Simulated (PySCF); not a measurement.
Caution: the highest occupied level lies above zero, a sign of self-interaction error and of too few diffuse functions. This singlet lies 0.93 eV below the relaxed triplet at the level frozen-core CCSD(T)/aug-cc-pVTZ.

Cartesian coordinates (Å):
```xyz
5

N     -0.5093    -0.0942     0.0136
B      0.8295    -0.5441     0.2353
F      1.7150     0.4768    -0.1046
H     -0.7319     0.8404    -0.3410
H     -1.3032    -0.6789     0.1967
```
Charge -1, spin multiplicity 1.

Problem. Predict the HOMO and total energy from PBE-D3(BJ)/def2-TZVPD // B3LYP-D3(BJ)/def2-TZVPD (PySCF).

Solution. 
```
Item                 Value
------------  ------------
HOMO               1.68 eV
total energy  -180.5668 Ha
```
